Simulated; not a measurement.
Reactions of `CB[BH][GaH2]`.

Computed with an electronic-structure code on PBE0-D4/def2-TZVP structures; ΔE is electronic, products minus reactants. CCSD(T)/CBS is the MP2 limit (def2-TZVPP, def2-QZVPP) plus CCSD(T) − MP2 in def2-TZVPP, frozen cores. This one scheme is used for every species. DFT in def2-TZVPP. B3LYP here is the variant with VWN-RPA as its local correlation; programs differ in this. def2 core potentials past Kr. For Ga, Ge, I outer-core shells are correlated without core-valence functions, which leaves a few kJ/mol of doubt a bond. Scalar relativity is left out up to krypton. One conformer a species, not always the lowest. Close contacts that the SMILES don't draw, and that count in the energies: I···B 2.59 Å in `[GaH2][BH][SiH2]I`.

```csv
reaction,B3LYP-D4 (kcal/mol),r2SCAN-D4 (kcal/mol),ωB97M-V (kcal/mol)
`CB[BH][GaH2]` + `[GeH3][S][SiH2]I` → `[GaH2][BH][SiH2]I` + `CB[S][GeH3]`,-5.1,-6.8,-6.3
`CB[BH][GaH2]` + `C=C(O)Cl` → `O/C(Cl)=[CH]/[GaH2]` + `BBC`,-1.4,-0.7,-2.0
`CB[BH][GaH2]` + H₂ → `[BH2][GaH2]` + `BC`,1.6,4.0,0.0
`CB[BH][GaH2]` + `CB(F)[SiH3]` → `C[B]([SiH3])[GaH2]` + `CBBF`,9.6,11.1,9.7
`CB[BH][GaH2]` + HCl → `CBCl` + `[BH2][GaH2]`,-19.0,-18.4,-20.7
`CB[BH][GaH2]` + `N[SiH](N)[SiH3]` → `[SiH3][BH][GaH2]` + `CB[SiH](N)N`,13.0,13.8,12.1
`CB[BH][GaH2]` + `COBO` → `CBBOC` + `O[BH][GaH2]`,12.1,14.3,11.6
`CB[BH][GaH2]` + `COCC#N` → `CBOC` + `N#CC[BH][GaH2]`,-54.3,-53.1,-55.7
`CB[BH][GaH2]` + `[CH3][GeH3]` → `C[BH][GeH2][CH3]` + `[BH2][GaH2]`,9.1,10.3,7.9
`CB[BH][GaH2]` + `C[SiH2]CCl` → `Cl[BH][GaH2]` + `CBC[SiH2]C`,-39.4,-40.1,-41.7
```

Give the CCSD(T)/CBS values in the same order. (An estimate is asked.)

Computed: -7.9, -2.2, 0.2, 8.5, -20.3, 11.1, 11.7, -56.0, 6.7, -41.7 kcal/mol.

Largest T1 diagnostic: 0.015, for `[SiH3][BH][GaH2]`.

Wall times of runs on species here (2 to 16 atoms): PBE0-D4/def2-TZVPP single point (29 runs), 0.05 to 7.5 s each; r2SCAN-D4/def2-TZVPP single point (29 runs), 0.2 to 7.5 s each; MP2/def2-QZVPP single point (25 runs), 7 to 56 s each; PBE0-D4/def2-TZVP vibrational analysis (26 runs), 0.15 s to 9.6 min each. They ran on 2 to 4 threads of various AMD EPYC, Arm Neoverse and Intel Xeon processors (where recorded). Some hosts were shared with other jobs. The program was a development build.
